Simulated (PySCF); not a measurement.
Isomers of C2H15NOSi4.

All values: PBE0/pcSseg-1 (PySCF) at GFN2-xTB geometries, gas phase, one conformer each.

(1) Rank by LUMO energy, lowest first.
A. `[CH3:1][SiH2:2][SiH2:3][Si@:4]([CH3:5])([OH:6])[SiH2:7][NH2:8]` with C1–Si2–Si3–Si4 -58°, Si2–Si3–Si4–C5 161°, Si3–Si4–O6–H 177°, Si3–Si4–Si7–N8 57°, Si4–Si7–N8–H -43° and 179°
B. `[CH3:1][CH2:2][SiH2:3][O:4][Si@@H:5]([NH2:6])[SiH2:7][SiH3:8]` with C1–C2–Si3–O4 -56°, C2–Si3–O4–Si5 23°, Si3–O4–Si5–N6 -51°, O4–Si5–N6–H 179° and -42°, O4–Si5–Si7–Si8 80°
C. `[CH3:1][SiH2:2][Si@H:3]([O:4][SiH3:5])[N:6]([CH3:7])[SiH3:8]` with C1–Si2–Si3–O4 161°, Si2–Si3–O4–Si5 -68°, Si2–Si3–N6–C7 -144°
D. `[CH3:1][CH2:2][Si@H:3]([O:4][SiH3:5])[N:6]([SiH3:7])[SiH3:8]` with C1–C2–Si3–O4 178°, C2–Si3–O4–Si5 -160°, C2–Si3–N6–Si7 47°

(2) Rank by HOMO energy, lowest first.
A. `[CH3:1][CH2:2][SiH2:3][O:4][Si@@H:5]([NH2:6])[SiH2:7][SiH3:8]` with C1–C2–Si3–O4 -56°, C2–Si3–O4–Si5 23°, Si3–O4–Si5–N6 -51°, O4–Si5–N6–H 179° and -42°, O4–Si5–Si7–Si8 80°
B. `[CH3:1][SiH2:2][Si@H:3]([O:4][SiH3:5])[N:6]([CH3:7])[SiH3:8]` with C1–Si2–Si3–O4 161°, Si2–Si3–O4–Si5 -68°, Si2–Si3–N6–C7 -144°
C. `[CH3:1][CH2:2][Si@H:3]([O:4][SiH3:5])[N:6]([SiH3:7])[SiH3:8]` with C1–C2–Si3–O4 178°, C2–Si3–O4–Si5 -160°, C2–Si3–N6–Si7 47°

(3) Rank by the highest Hirshfeld charge on any atom, lowest value first.
A. `[CH3:1][SiH2:2][SiH2:3][Si@:4]([CH3:5])([OH:6])[SiH2:7][NH2:8]` with C1–Si2–Si3–Si4 -58°, Si2–Si3–Si4–C5 161°, Si3–Si4–O6–H 177°, Si3–Si4–Si7–N8 57°, Si4–Si7–N8–H -43° and 179°
B. `[CH3:1][CH2:2][Si@H:3]([O:4][SiH3:5])[N:6]([SiH3:7])[SiH3:8]` with C1–C2–Si3–O4 178°, C2–Si3–O4–Si5 -160°, C2–Si3–N6–Si7 47°
C. `[CH3:1][SiH2:2][Si@H:3]([O:4][SiH3:5])[N:6]([CH3:7])[SiH3:8]` with C1–Si2–Si3–O4 161°, Si2–Si3–O4–Si5 -68°, Si2–Si3–N6–C7 -144°
D. `[CH3:1][CH2:2][SiH2:3][O:4][Si@@H:5]([NH2:6])[SiH2:7][SiH3:8]` with C1–C2–Si3–O4 -56°, C2–Si3–O4–Si5 23°, Si3–O4–Si5–N6 -51°, O4–Si5–N6–H 179° and -42°, O4–Si5–Si7–Si8 80°

Answers

(1) A (-0.70 eV), B (-0.38 eV), C (-0.19 eV), D (-0.05 eV).

(2) C (-7.70 eV), A (-7.34 eV), B (-7.02 eV).

(3) A (+0.285 e), C (+0.387 e), D (+0.403 e), B (+0.439 e).

All values together:

```csv
SMILES,μ (D),HOMO (eV),LUMO (eV),lowest IAO charge (e),highest IAO charge (e),lowest Hirshfeld charge (e),highest Hirshfeld charge (e)
CC[Si@H](O[SiH3])N([SiH3])[SiH3],0.32,-7.70,-0.05,-1.035 (N),+1.205 (Si),-0.344 (N),+0.439 (Si)
CC[SiH2]O[Si@@H](N)[SiH2][SiH3],2.15,-7.34,-0.38,-0.882 (O),+1.018 (Si),-0.309 (N),+0.403 (Si)
C[SiH2][SiH2][Si@](C)(O)[SiH2]N,1.34,-7.10,-0.70,-0.836 (N),+0.755 (Si),-0.322 (N),+0.285 (Si)
C[SiH2][Si@H](O[SiH3])N(C)[SiH3],1.12,-7.02,-0.19,-0.892 (O),+0.951 (Si),-0.308 (O),+0.387 (Si)
```

Conformers: `[CH3:1][CH2:2][Si@H:3]([O:4][SiH3:5])[N:6]([SiH3:7])[SiH3:8]` with C1–C2–Si3–O4 178°, C2–Si3–O4–Si5 -160°, C2–Si3–N6–Si7 47°; `[CH3:1][CH2:2][SiH2:3][O:4][Si@@H:5]([NH2:6])[SiH2:7][SiH3:8]` with C1–C2–Si3–O4 -56°, C2–Si3–O4–Si5 23°, Si3–O4–Si5–N6 -51°, O4–Si5–N6–H 179° and -42°, O4–Si5–Si7–Si8 80°; `[CH3:1][SiH2:2][SiH2:3][Si@:4]([CH3:5])([OH:6])[SiH2:7][NH2:8]` with C1–Si2–Si3–Si4 -58°, Si2–Si3–Si4–C5 161°, Si3–Si4–O6–H 177°, Si3–Si4–Si7–N8 57°, Si4–Si7–N8–H -43° and 179°; `[CH3:1][SiH2:2][Si@H:3]([O:4][SiH3:5])[N:6]([CH3:7])[SiH3:8]` with C1–Si2–Si3–O4 161°, Si2–Si3–O4–Si5 -68°, Si2–Si3–N6–C7 -144°.

Time and hardware: 4 timed runs behind this (PBE0/pcSseg-1 NMR shielding; inputs of 23 atoms) took 70 s to 3.4 min of wall time each, on one thread of various Arm Neoverse and Intel Xeon processors. The hosts were shared with other jobs.
